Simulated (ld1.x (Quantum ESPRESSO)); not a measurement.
## Transferability test, TM semilocal potential for californium (Cf)

californium, norm-conserving Troullier–Martins (semilocal form), made with ld1.x (Quantum ESPRESSO) 7.5 (PBE, scalar-relativistic). Core [Xe] 4f14 5d10 5f9, reference 6s2 6p6 6d1 7s1.5 7p0 (charge +0.5). Waves: 6s (bound): rc 1.50 bohr; 6p (bound): rc 1.90 bohr; 6f channel at 0.05 Ry: rc 2.90 bohr; 6d (bound): rc 2.90 bohr. Local part: the d channel. Core correction: none.

Occupied shells without a wave of their own: 7s. They enter only through the test configuration that unscreens the potential.

Energies are relative to the spin-unpolarised reference configuration 6s2 6p6 6d1 7s1.5 7p0; without spin polarisation the order of configurations can differ from experiment. Not all tests gave a result: 1 of 7 tests not solved or not reliable. Left out of the table: 6s2 6p6 6d1 7s0 7p1 (solver errors, printed error -2.4 eV).

| valence configuration | charge | ΔE all-electron (eV) | error AE − PS (meV) |
| --- | --- | --- | --- |
| 6s2 6p6 6d1 7s2 7p0 | 0 | -2.996 | +70 |
| 6s2 6p6 6d1 7s1 7p0 | +1 | 4.370 | -84 |
| 6s2 6p6 6d1 7s0 7p0 | +2 | 17.579 | -293 |
| 6s2 6p6 6d1.5 7s1.5 7p0 | 0 | -1.543 | -2.2 |

Q: What are ΔE and the potential's error for 6s1 6p6 6d1 7s2 7p0?

A: ΔE = 62.580 eV all-electron; the error (AE − PS) is -384 meV.

Q: What are ΔE and the potential's error for 6s2 6p6 6d2 7s1 7p0?

A: ΔE = -0.068 eV all-electron; the error (AE − PS) is -69 meV.

The 7s level has no wave, so the channel is fitted at the deeper level alone: the likely source of the large errors.

Timing: the calculation behind this took 3 s of wall time on one thread (processor not recorded).
